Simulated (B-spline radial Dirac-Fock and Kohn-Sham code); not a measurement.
# Neutral francium: differential elastic cross section for electrons at 1.32 keV

Level of theory: relativistic (Dirac) partial waves in the static field of the Dirac-Fock atom with Furness-McCarthy exchange, without polarisation or absorption potentials; a radial B-spline solver.

```csv
θ (°),dσ/dΩ (a₀²/sr),Sherman function
0,483,0.000
10,18.7,-0.002
20,2.52,0.008
30,0.869,0.024
40,0.399,-0.019
50,0.193,-0.105
60,0.140,-0.036
70,0.147,0.120
80,0.109,0.217
90,0.0314,0.285
100,0.0205,-0.546
110,0.119,-0.158
120,0.208,-0.052
130,0.155,-0.002
140,0.0272,-0.038
150,0.0720,-0.186
160,0.432,-0.055
170,0.918,-0.021
180,1.15,0.000
```

The total elastic cross section is 12.4 a₀², the first transport cross section 2.11 a₀² and the second, weighted with (3/2) sin²θ, 2.00 a₀². The mean deflection is ⟨1 − cos θ⟩ = 0.170, and 7.2 % of the collisions scatter beyond 90°.

On this grid of angles the cross section has minima near 60°, 100°, 140°, from interference among the few low partial waves with large phase shifts.

Values without a named source are computed, but for edge energies of neutral atoms, which are taken from tables.
